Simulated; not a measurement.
Family: M@E16 Frank-Kasper cages with 68 valence electrons. Isolated molecules, 0 K electronic values unless said otherwise. Each species was relaxed from one start; no search for lower structures was made at this level. Zr@Si16, Hf@Si16 and Nb@Si16+ relaxed to distorted cages of lower symmetry; the others stayed close to the tetrahedral Frank-Kasper shape. Multiplicities of some members were assumed. In the def2 sets, heavy atoms carry core potentials.

Method: PBE0-D3(BJ)/def2-SVPD // PBE-D3(BJ)/def2-SVP.

```tsv
species	LUMO (eV)	coordination number	HOMO–LUMO gap (eV)	mean distance from the central atom to its bonded neighbours (Å)
Ti@Si16	(withheld)	16	3.72	2.770
Zr@Si16 (Zr@Si16)	-3.18	16	3.61	2.826
Hf@Si16 (Hf@Si16)	-3.18	16	3.56	(withheld)
Sc@Si16- (Sc@Si16-)	–	16	–	2.809
Nb@Si16+ (Nb@Si16+)	-6.54	16	3.75	2.795
Hf@Ge16	-3.09	16	3.31	(withheld)
Sc@Ge16- (Sc@Ge16-)	–	16	–	(withheld)
Nb@Ge16+	(withheld)	16	(withheld)	2.962
```

Task: What belongs in the gaps?

Result: 
- Ti@Si16, LUMO (eV): -2.98
- Hf@Si16 (Hf@Si16), mean distance from the central atom to its bonded neighbours (Å): 2.830
- Hf@Ge16, mean distance from the central atom to its bonded neighbours (Å): 2.998
- Sc@Ge16- (Sc@Ge16-), mean distance from the central atom to its bonded neighbours (Å): 2.990
- Nb@Ge16+, LUMO (eV): -6.52
- Nb@Ge16+, HOMO–LUMO gap (eV): 3.28
